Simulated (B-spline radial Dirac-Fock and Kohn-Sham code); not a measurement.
# Kohn-Sham estimates against Dirac-Fock for the levels of Am³⁺

System: Am³⁺, 1s2 2s2 2p6 3s2 3p6 3d10 4s2 4p6 4d10 4f14 5s2 5p6 5d10 5f5 6s2 6p6 7s1 (an excited configuration).

The density-functional columns are spherical, spin-unpolarised Dirac-Kohn-Sham results without Breit or QED terms: −ε is minus the orbital energy of the initial state and ΔSCF the difference of two total energies. The reference in the last column comes from ΔSCF Dirac-Fock with Breit, self-energy and vacuum polarisation, finite nucleus, configuration average. All numbers are from a radial atomic solver, in eV; a selection of levels is shown. For the 1s level of heavy atoms much of the gap between ΔSCF and the reference is the Breit and QED part, -824.5 eV here; for other levels the error of the functional can be larger.

```
level    PBE −ε  PBE ΔSCF  Dirac-Fock
    K  125112.3  125929.0    125011.5
   L1   23684.1   23841.7     23855.7
   L2   22893.4   23101.4     22992.9
   L3   18399.4   18557.2     18552.4
   M1    6066.5    6114.8      6183.3
   M2    5699.7    5752.3      5792.5
   M3    4655.5    4700.0      4752.1
   M4    4070.2    4124.2      4142.3
   M5    3862.2    3913.5      3937.6
   N1    1600.1    1622.1      1671.0
   N2    1431.9    1453.9      1492.5
   N3    1155.2    1175.1      1214.4
   N4     886.4     906.5       931.0
   N5     836.0     855.6       880.4
   N6     482.3     502.8       505.6
   N7     468.8     489.0       492.6
   O1     386.5     398.1       415.4
   O2     319.3     330.6       342.3
   O3     251.1     261.5       274.7
   O4     152.0     161.8       164.4
   O5     141.8     151.3       154.1
 O6,7     35.25     42.95       40.41
   P2     62.18     68.83       67.84
   P3     50.11     56.16       55.21
   Q1     24.78     28.32       27.03
```

Values without a named source are computed, but for edge energies of neutral atoms, which are taken from tables.
